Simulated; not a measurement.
Values are calculated unless marked as measured or tabulated.
The copper ion Cu3+, 26 electrons, occupied as [Ar] 3d7.75 4d0.25 (fractional occupations, a model configuration).

Code: a radial shooting solver on a logarithmic mesh with Libxc functionals. Model: scalar-relativistic Kohn-Sham, BLYP, spin-polarised, spherical densities, finite nucleus; open shells are filled with parallel spins first; Fermi nuclear charge, rms radius 3.8823 fm.

Energy parts (eV):
total: -44964.549
kinetic: 45638.708
electron-nucleus: -106990.722
Hartree: 18196.043
exchange-correlation: -1808.578

Orbitals (lengths in bohr, moments of r in powers of bohr; <r^-3> diverges for s and p1/2; r(90%) holds 90 % of the orbital's charge):
orbital,occ.,eigenvalue (eV),r(90%),<r^-3>
1s up,1,-8903.722,0.0931,-
1s down,1,-8903.721,0.0931,-
2s up,1,-1114.168,0.364,-
2s down,1,-1112.693,0.364,-
2p up,3,-968.6554,0.338,705.7
2p down,3,-967.5415,0.337,706.9
3s up,1,-164.9677,1.05,-
3s down,1,-162.1018,1.06,-
3p up,3,-122.0893,1.13,93.38
3p down,3,-119.2884,1.13,92.47
3d up,5,-53.0558,1.42,9.348
3d down,2.75,-50.4081,1.45,9.142
4d up,0.25,-16.4968,4.88,0.7861

The highest occupied level is 4d up at -16.497 eV. Summed over all electrons, <r^2> = 15.51 bohr^2, which gives a Langevin (diamagnetic) susceptibility term of -12.3 x 10^-6 cm^3/mol. The density falls to 0.001 e/bohr^3 at r = 3.03 bohr. The spin density at the nucleus is -0.700 e/bohr^3 (1s -0.038, 2s -1.729, 3s 1.067). The electron density at the nucleus is 2.242e+04 e/bohr^3 (large components only).

Time and hardware: the calculation behind this took 0.23 s on one thread (processor not recorded).
